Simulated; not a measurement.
Isolated molecules relaxed with PBE0-D4/def2-TZVP; ΔE leaves out vibrations. CCSD(T)/CBS is the MP2 limit (def2-TZVPP, def2-QZVPP) plus CCSD(T) − MP2 in def2-TZVPP, frozen cores. This one scheme is used for every species. DFT in def2-TZVPP. B3LYP here is the variant with VWN-RPA as its local correlation; programs differ in this. Elements past krypton have def2 core potentials. For Sb outer-core shells are correlated without core-valence functions, which leaves a few kJ/mol of doubt a bond. One conformer a species, not always the lowest.

`CC[O][Sb]([SiH3])[Cl]` + H₂ → `[SiH3][SbH][Cl]` + ethanol  (hydrogenolysis of the Sb–O bond)

(1) Is it downhill or uphill in electronic energy at CCSD(T)/CBS, and by how much? (An estimate is asked.)

(2) What do these levels give: LDA (SPW92), B3LYP-D4, BLYP, r2SCAN, LC-ωPBE, MP2/def2-TZVPP? (Estimate.)

Largest T1 diagnostic among the species: 0.014.

Results:

(1) Computed: Uphill: ΔE = +0.08 eV.

(2) The calculation gave: LDA (SPW92) -0.01, B3LYP-D4 0.09, BLYP 0.01, r2SCAN 0.03, LC-ωPBE -0.15, MP2/def2-TZVPP 0.09 eV.

From BLYP to BHLYP (50 % exact exchange), in def2-TZVPP and without D4, ΔE moves by −0.19 eV. At CCSD(T), def2-SVP lies −0.22 eV from the extrapolated value and def2-TZVPP −0.09 eV. The D4 term adds +0.18 eV with B3LYP and +0.10 eV with PBE0; it sums over pairs of atoms, weighted by their polarisabilities, and B3LYP, whose exchange is more repulsive, gets the larger term.

Wall-clock times of runs on species here (2 to 14 atoms): CCSD(T)/def2-QZVPP single point, 0.15 s on 2 threads; PBE0-D4/def2-TZVP vibrational analysis (4 runs), 0.15 s to 1.8 min each on 2 to 4 threads, plus one NVIDIA H100 GPU for one of the runs. They ran on AMD EPYC 7R13 or AMD EPYC 9R45 (where recorded). Some hosts and some GPUs were shared, so the times are rough. The program was a development build.
